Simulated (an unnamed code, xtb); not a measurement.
One start relaxed at several levels (xtb for GFN2-xTB, else the unnamed code in def2-TZVP; the unnamed code runs restricted): H6S2Si2 (intended: SMILES [SiH3]S[SiH2]S), H10 moved onto Si3.

```xyz
10

Si    -0.4649     1.5464    -0.6686
S      0.9702     0.0069    -1.1036
Si     0.5670    -1.0752     0.7111
S     -1.2846    -2.1506     0.5402
H     -1.8257     0.9930    -0.7201
H     -0.2044     2.1174     0.6614
H     -0.3503     2.6103    -1.6769
H      0.5156    -0.1613     1.8624
H      1.6521    -2.0433     0.9284
H      0.4250    -1.8437    -0.5340
```
Charge 0, spin multiplicity 1.

Bonds are judged by distance (1.2 times the sum of covalent radii, 1.32 for bridging hydrogen, 1.5 where pieces are held stiffly; atoms across a flat four-ring of two O, N, S or halogen bridges, and doubly bridged s-block atoms, are not joined).

| level | first stationary point | lowering from it (kcal/mol) | final structure | point group | S–Si bonds (Å) | Si–H bonds (Å) | S–H bonds (Å) | lowest mode (cm⁻¹) | rough cost (core-s, shared machine) |
|---|---|---|---|---|---|---|---|---|---|
| GFN2-xTB | minimum | 0.0 | intended bonds (H10 back on S4) | C1 | 2.143 to 2.158 | 1.449 to 1.457 | 1.325 | 39 | - |
| PBE | minimum | 0.0 | intended bonds (H10 back on S4) | C1 | 2.147 to 2.160 | 1.492 to 1.494 | 1.355 | 53 | 400 |
| PBE0 | minimum | 0.0 | intended bonds (H10 back on S4) | C1 | 2.131 to 2.145 | 1.482 to 1.485 | 1.344 | 57 | 700 |
